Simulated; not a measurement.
Results of a calculation; reference values are marked as such.
Fe3+, configuration [Ar] 3d4.5 4f0.5 (fractional occupations, a model configuration). Level of theory: Dirac Kohn-Sham, PBEsol, spin-unpolarised, spherical densities, finite nucleus; open shells are shared between the two j in proportion to 2j + 1; Fermi nuclear charge, rms radius 3.7377 fm (a radial shooting solver on a logarithmic mesh with Libxc functionals).

X-ray form factor f0, the Fourier transform of the density (f0(0) = 23):

sin(theta)/lambda (1/angstrom),f0 (electrons)
0.05,22.590
0.1,21.692
0.15,20.630
0.2,19.404
0.25,18.030
0.3,16.592
0.4,13.843
0.5,11.546
0.6,9.802
0.8,7.669
1,6.549
1.25,5.593
1.5,4.724
2,3.200

Timing: the calculation behind this took 0.09 s on one thread (processor not recorded).
